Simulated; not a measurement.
Values are calculated unless marked as measured or tabulated.
All-electron atom: the polonium ion Po3+ in [Hg] 7p1 (not the ground configuration). Level of theory: Dirac Kohn-Sham, PBE, spin-unpolarised, spherical densities, finite nucleus; open shells are shared between the two j in proportion to 2j + 1; Fermi nuclear charge, rms radius 5.5628 fm (a radial shooting solver on a logarithmic mesh with Libxc functionals).

Normalised radial functions P(r) = r R(r) (large component), r in bohr:

r           5p1/2
0.001334   0.0188
0.001838   0.0261
0.002551   0.0372
0.003513   0.0532
0.004838   0.0767
0.006663   0.1105
0.009176   0.1576
0.01264    0.2183
0.0174     0.2866
0.02396    0.3418
0.03327    0.3409
0.04581    0.2252
0.06309   -0.0352
0.08688   -0.3573
0.1196    -0.4894
0.1648    -0.1691
0.2269     0.4588
0.3125     0.6991
0.4338     0.0344
0.5974    -0.9427
0.8227    -1.2780
1.133     -0.8531
1.56      -0.3165
2.149     -0.0619
2.959     -0.0054
4.075     -0.0002
5.656     0.0000
7.79      0.0000
10.73     0.0000
14.77     0.0000

5p1/2: eigenvalue -160.20 eV, 3 radial nodes at r = 0.0609, 0.180, 0.439 bohr, <r> = 0.859 bohr, 90 % of the charge inside 1.23 bohr.

Time and hardware: the calculation behind this took 0.18 s (wall time) on one thread (processor not recorded).
